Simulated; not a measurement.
Family: M6O4(OH)4(formate)12 clusters. Isolated molecules, 0 K electronic values unless said otherwise. Each species was relaxed from one start; no search for lower structures was made at this level. Multiplicities of some members were assumed. In the def2 sets, heavy atoms carry core potentials.

Method: PBE0-D3(BJ)/def2-SVP // PBE-D3(BJ)/def2-SVP.

| species | HOMO (eV) | HOMO–LUMO gap (eV) |
|---|---|---|
| Zr6 (Zr6O4(OH)4(HCO2)12) | -8.08 | 6.47 |
| Hf6 (Hf6O4(OH)4(HCO2)12) | -8.06 | 6.64 |
| Zr3Hf3, Hf on one face (Zr3Hf3O4(OH)4(HCO2)12, Hf on one face) | -8.07 | 6.55 |
| Zr5Ti (Zr5TiO4(OH)4(HCO2)12) | -8.05 | 5.38 |
| Zr4Hf2, Hf opposite | -8.07 | 6.52 |
